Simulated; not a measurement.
Results of a calculation; reference values are marked as such.
All-electron atom: Sc+ in [Ar] 4s(up 0.5, down 0.5) 3d(up 0.5, down 0.5) (fractional occupations, a model configuration). Level of theory: non-relativistic Kohn-Sham, SCAN, spin-polarised, spherical densities, point nucleus; meta-GGA in the generalised Kohn-Sham scheme (a radial shooting solver on a logarithmic mesh with Libxc functionals).

Normalised radial functions P(r) = r R(r), r in bohr:

| r | 3d |
|---|---|
| 0.009136 | 0.0000 |
| 0.0119 | 0.0001 |
| 0.01562 | 0.0002 |
| 0.02033 | 0.0003 |
| 0.02669 | 0.0007 |
| 0.03475 | 0.0016 |
| 0.04562 | 0.0033 |
| 0.0594 | 0.0067 |
| 0.07796 | 0.0134 |
| 0.1015 | 0.0258 |
| 0.1333 | 0.0486 |
| 0.1735 | 0.0862 |
| 0.2278 | 0.1473 |
| 0.2966 | 0.2338 |
| 0.3893 | 0.3504 |
| 0.5069 | 0.4831 |
| 0.6653 | 0.6184 |
| 0.8733 | 0.7170 |
| 1.137 | 0.7435 |
| 1.493 | 0.6873 |
| 1.944 | 0.5734 |
| 2.551 | 0.4265 |
| 3.322 | 0.2827 |
| 4.36 | 0.1536 |
| 5.677 | 0.0667 |
| 7.452 | 0.0191 |
| 9.704 | 0.0036 |

3d: eigenvalue -9.778 eV, 0 radial nodes, <r> = 1.70 bohr, 90 % of the charge inside 2.98 bohr.

Run time: the run behind this took 0.34 s of wall time on one thread (processor not recorded).
